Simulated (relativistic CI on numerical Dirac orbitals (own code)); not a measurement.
## Rn68+: sensitivity of the levels to the model

Base calculation: Dirac-Coulomb-Breit CI, separate exchange-only KLI orbitals for each configuration, QED by a radiative potential, unscaled Slater integrals.

Configuration list (outside the closed core [Ne]): 3s2 3p6, 3s2 3p5 3d, 3s 3p6 3d, 3s2 3p5 4s, 3s2 3p5 4p, 3s2 3p5 4d, 3s2 3p5 4f, 3s 3p6 4s, 3p6 3d2, 3p5 3d3, 3p5 3d2 4s, 3p5 3d2 4p, 3p5 3d2 4d, 3p5 3d2 4f, 3p6 3d 4s, 3p5 3d 4s2, 3p5 3d 4s 4p, 3p5 3d 4s 4d, 3p5 3d 4s 4f. Double excitations out of closed p, d and f shells are left out; levels of such configurations are missing from the list, as are those of other unlisted configurations, and high levels can miss mixing partners.

The lowest level and the first level of each name with at least 55 % of one term (blank where a level has no safe partner in the second run):

```csv
Level,Base (eV),Shift (eV)
3s2 3p6 1S_0,0.00,0.00
3s2 3p5 3d 3P°_0,288.91,-22.25
3s2 3p5 3d 3P°_1,303.77,-37.11
3s2 3p5 3d 3F°_4,455.80,-178.28
3s2 3p5 3d 3D°_3,476.31,
3s2 3p5 3d 1P°_1,512.42,
3s2 3p5 3d 3F°_2,1021.89,
3s 3p6 3d 3D_1,1302.57,-799.30
3s 3p6 3d 3D_2,1311.33,-808.06
3s 3p6 3d 3D_3,1459.95,-956.68
3s 3p6 3d 1D_2,1477.23,-953.15
3p6 3d2 3F_2,2625.10,-1604.34
3p6 3d2 3P_0,2656.16,-1617.40
3p6 3d2 3F_3,2777.60,-1756.84
```

At this charge energies of transitions that change n are usually good to better than 1 %, and those within a shell (Δn = 0) to a few per cent.

**Question.** One thing was changed in a second run, which moved the levels as shown. Which?
A. Breit term removed
B. non-relativistic limit
C. configuration mixing switched off
D. QED terms removed

**Answer.** B. Non-relativistic limit. Without relativity the fine structure collapses and s electrons lose their extra binding.

LS names give the leading component of a level, which can be under half, so a name can repeat, a term be missing and a line seem to break the LS rules.

Cost: of two timed runs behind this, the shorter took 0.6 s of wall time and the longer 1.1 s, on one thread of Intel Xeon 6975P-C (Granite Rapids). The hosts were shared with other jobs.
